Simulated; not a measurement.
Input:

Input:
```yaml
crystal:
  periodic: [false, false, false]
  atoms:
    - {symbol: W, position_ang: [-0.00000000, -0.00000000, -0.20658329]}
    - {symbol: F, position_ang: [0.00000000, 0.00000000, 1.69857375]}
basis:
  gaussian:
    orbitals: def2-TZVP
hamiltonian:
  xc: {name: wB97X-V}
magnetization: {spin_polarized: true, initial_magnetization: 5}
relax: {f_tol: 0.003, max_steps: 100}
```

### Question
Predict the final energy.

### Answer
-166.80694 Eh (wB97X-V/def2-TZVP). The basis has 71 functions.

The spin state was set by rule; other spins were not relaxed.
